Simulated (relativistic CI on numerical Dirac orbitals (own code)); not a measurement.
# Calculated levels, Db⁶⁸⁺

Calculated at this level of theory: Dirac-Coulomb-Breit CI, KLI orbitals optimised for each configuration, a model potential for QED, unscaled Slater integrals (own radial code, finite nucleus).

Configurations in the expansion (outside the closed core [Ar] 3d10): 4s2.4p6.4d, 4s2.4p6.4f, 4s2.4p5.4d2, 4s2.4p5.4d.4f, 4s.4p6.4d2, 4s.4p6.4d.4f, 4s2.4p6.5s, 4s2.4p6.5p, 4p6.4d3, 4p5.4d4, 4p5.4d3.4f, 4s.4p6.4f2, 4s.4p5.4f3, 4p6.4f3. Double excitations out of closed p, d and f shells are left out; levels of such configurations are missing from the list, as are those of other unlisted configurations, and high levels can miss mixing partners.

The lowest level is 4s2.4p6.4d 2D_3/2, with 100 % of that term; Hund's rules for 4s2.4p6.4d give 2D with J = 3/2, in agreement.

```
No.  Configuration  Term     J   E (Ry)    %  Lifetime (s)
  1     4s2.4p6.4d    2D   3/2   0.0000  100              
  2     4s2.4p6.4d    2D   5/2   8.7303  100      1.07e-07
  3    4p5.4d2(3F)   4D°   3/2  19.9499   34      9.90e-11
  4    4p5.4d2(3F)   4D°   1/2  20.2358   77      1.66e-11
  5    4p5.4d2(3F)   4F°   5/2  20.4217   32      2.97e-11
  6    4p5.4d2(3F)   2G°   7/2  20.5246   35      9.25e-08
  7    4p5.4d2(1S)   2P°   3/2  21.6384   36      8.17e-11
  8    4p5.4d2(3F)   4D°   5/2  28.2972   47      6.50e-10
  9    4p5.4d2(3F)   4G°   9/2  28.6488   69      8.06e-08
 10    4p5.4d2(3F)   4F°   7/2  28.7896   42      3.33e-11
 11    4p5.4d2(3F)   4D°   3/2  29.0588   47      1.64e-11
 12    4p5.4d2(3P)   4P°   5/2  29.0976   37      3.18e-11
 13    4p5.4d2(1G)   2H°  11/2  29.2044   75      6.79e-05
 14    4p5.4d2(3F)   2G°   7/2  29.2811   45      8.53e-10
 15    4p5.4d2(3P)   2S°   1/2  29.5657   36      7.14e-09
 16    4p5.4d2(1G)   2G°   7/2  29.8829   33      9.36e-11
 17    4p5.4d2(3P)   4D°   5/2  29.9184   46      4.16e-11
 18    4p5.4d2(3P)   4S°   3/2  30.1097   38      6.24e-11
 19    4p5.4d2(1G)   2G°   9/2  30.1849   65      1.94e-06
 20    4p5.4d2(1G)   2F°   5/2  30.5920   49      1.34e-12
 21    4p5.4d2(3F)   2D°   3/2  31.7623   47      2.59e-13
 22    4p5.4d2(3P)   2P°   1/2  32.3901   74      2.20e-13
 23     4s2.4p6.4f   2F°   5/2  34.4778   60      1.59e-13
 24     4s2.4p6.4f   2F°   7/2  35.2428   86      4.19e-12
 25    4p5.4d2(3F)   4G°  11/2  37.3272   75      5.85e-08
 26    4p5.4d2(1D)   2D°   5/2  37.7084   53      3.04e-10
 27    4p5.4d2(3F)   4F°   9/2  37.9242   52      5.28e-08
 28    4p5.4d2(1D)   2F°   7/2  38.2908   48      3.24e-12
 29    4p5.4d2(1D)   2P°   1/2  38.4360   60      8.15e-11
 30    4p5.4d2(1S)   2P°   3/2  39.6325   55      1.24e-09
```

Energies count from the lowest computed level; ° marks odd parity; lifetimes are radiative, by E1, M1, E2, M2, E3 decay to levels of this space only. Percentages are summed over parent terms; the parents shown are those of the largest component, closed shells are left out there.

The mean weight of the leading LS term, summed over parents, in these 30 levels is 55 %, and that of the leading jj configuration (from the same eigenvectors) 96 %, so jj coupling describes them better and the LS labels are nominal.

At this charge energies of transitions that change n are usually good to better than 1 %, and those within a shell (Δn = 0) to a few per cent.

LS names give the leading component of a level, which can be under half, so a name can repeat, a term be missing and a line seem to break the LS rules.

The run behind this took 1.4 s (wall time) on one thread of Arm Neoverse V2. The host was shared with other jobs, which can slow a run.
